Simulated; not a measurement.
C₄H₁₂AlP, a doped cluster cut from the lattice of diamond (Al and P 2.5 A apart), relaxed as a singlet with RKS PBE-D4/def2-SVP, starting from the GFN2-xTB geometry. Force threshold 0.02 eV/Å.

Start:

```xyz
18

Al    1.6512    0.5643    0.8062
C    -0.3215    0.1857   -1.6863
P    -1.1342    0.0990    0.9119
C     0.1714   -0.6088    1.8264
C    -1.3107   -0.5474   -0.7734
C     1.1010    0.1387   -1.1166
H     3.0252   -0.0280    1.2149
H     1.2272    1.9989    1.3367
H    -0.3706   -0.2675   -2.6838
H    -0.6392    1.2267   -1.7847
H    -2.4171    0.0751    1.4749
H    -0.9452    1.4609    0.7810
H     0.1396   -1.6936    1.6958
H     0.0378   -0.3768    2.8860
H    -1.0864   -1.6194   -0.7447
H    -2.3446   -0.4152   -1.1104
H     1.4707   -0.8994   -1.2278
H     1.7454    0.7068   -1.8060
```

```
        step  energy (eV)  largest force component (eV/Å)  SCF passes
           1  -20206.2414                           0.782          19
           2  -20206.4713                           0.317          18
           3  -20206.5131                           0.104          19
           4  -20206.5225                           0.399          17
           5  -20206.5478                           0.127          20
6 (rejected)  -20206.5401                           0.363          18
           7  -20206.5554                           0.068          19
           8  -20206.5588                           0.060          18
9 (rejected)  -20206.5586                           0.054          20
          10  -20206.5601                           0.029          20
          11  -20206.5602                           0.017          21
```

Force components are those of the run's own axes.

End:

```xyz
18

Al    1.676    0.518    0.719
C    -0.212    0.266   -1.619
P    -1.305    0.002    0.991
C     0.156   -0.482    1.826
C    -1.304   -0.436   -0.788
C     1.220   -0.059   -1.170
H     3.093    0.012    1.310
H     1.265    2.086    0.942
H    -0.409   -0.022   -2.678
H    -0.390    1.364   -1.573
H    -2.586   -0.456    1.466
H    -1.454    1.416    1.077
H     0.280   -1.581    1.755
H     0.136   -0.154    2.885
H    -1.177   -1.541   -0.815
H    -2.327   -0.218   -1.162
H     1.409   -1.152   -1.298
H     1.930    0.438   -1.869
```

By distances, no bond broke or formed. The bond that changes most is Al1–H7, from 1.55 to 1.62 Å (atoms count from 1).

No frequencies were taken in this run, so the end may be a saddle point.

Run time 16 s (4 threads of Arm Neoverse V2 on a shared host).
